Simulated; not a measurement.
Ligand exchange: HF + Cd(CH3)(NH2) → NH3 + Cd(CH3)F

Species: HF (hydrogen fluoride), singlet; Cd(CH3)(NH2), singlet; NH3 (ammonia) `N`, singlet; Cd(CH3)F, singlet. The partners trade F for NH2: H–F and Cd–NH2 bonds give way to H–NH2 and Cd–F.

Shapes, held fixed at every level: PBE0-D4/def2-TZVP. Programs: an electronic-structure code. Electronic energies: no zero-point or thermal term.

**Question.** Estimate ΔE of this reaction.

**Answer.** The highest level, CCSD(T)/def2-TZVPP, gives ΔE = -57.7 kJ/mol; the levels span -74.0 to -56.6. The column of differences is taken from that level and isn't an error. No measured value is set beside it here. For atoms past krypton def2 sets carry core potentials with scalar relativity. Outer-core shells of Cd are correlated, in sets that cover them unevenly. Core time is wall time times threads, on shared x86 and Arm servers, and rough.

```csv
level,kind,ΔE (kJ/mol),less CCSD(T)/def2-TZVPP,core time (sum over the molecules)
SPW92/def2-TZVPP,LDA,-56.6,+1.1,5.5 s
B3LYP-D4/def2-TZVPP,global hybrid,-72.8,-15.1,13 s
BHLYP-D4/def2-TZVPP,global hybrid,-74.0,-16.3,10 s
PBE0-D4/def2-TZVPP,global hybrid,-66.0,-8.3,9.7 s
wB97X-V/def2-TZVPP,range-separated hybrid,-73.2,-15.5,29 s
CCSD/def2-SVP,coupled cluster or CI,-71.3,-13.6,–
CCSD(T)/def2-TZVPP,coupled cluster or CI,-57.7,0.0,5.4 min
```

Timing: 31 timed runs behind this (inputs of 2 to 8 atoms) took 0.15 to 86 s of wall time each (median 1.1 s), on 2 to 4 threads of AMD EPYC 7R13 (where recorded). Of these: PBE0-D4/def2-TZVPP single point (4 runs), 0.15 to 2 s each; CCSD(T)/def2-TZVPP single point (4 runs), 0.25 to 86 s each. This isn't a like-for-like benchmark. Some hosts were shared with other jobs. The program was a development build.
